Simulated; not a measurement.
Problem. Isoelectronic series with 8 electrons, all held in the configuration [He] 2s2 2p4, which need not be the ground one along the series. Method: Dirac Kohn-Sham, PBE, spin-unpolarised, spherical densities, point nucleus; open shells fill j = l - 1/2 first; computed with a radial shooting solver on a logarithmic mesh with Libxc functionals. Total energies (hartree) and orbital eigenvalues (hartree) (* marks an orbital that is empty in some or all of the ions):

ion,E (hartree),3s1/2*,2p3/2,2p1/2
Tm61+,-8495.4414,-235.3639,-508.5573,-547.0601
Ir69+,-10836.0801,-304.7887,-647.0289,-710.6191
At77+,-13561.5251,-386.0702,-803.0106,-904.1634
Np85+,-16736.4550,-481.1027,-976.8902,-1133.501
Md93+,-20457.0005,-592.6600,-1169.096,-1407.299
Mt101+,-24876.5453,-725.0851,-1380.081,-1739.426

Estimate the row of Ts109+.

Solution. E (hartree) -30268.4204; 3s1/2* -885.9322; 2p3/2 -1610.284; 2p1/2 -2154.580.

Run times: 7 timed runs behind this needed 0.04 to 0.05 s of wall time each (median 0.04 s), on one thread (processor not recorded).
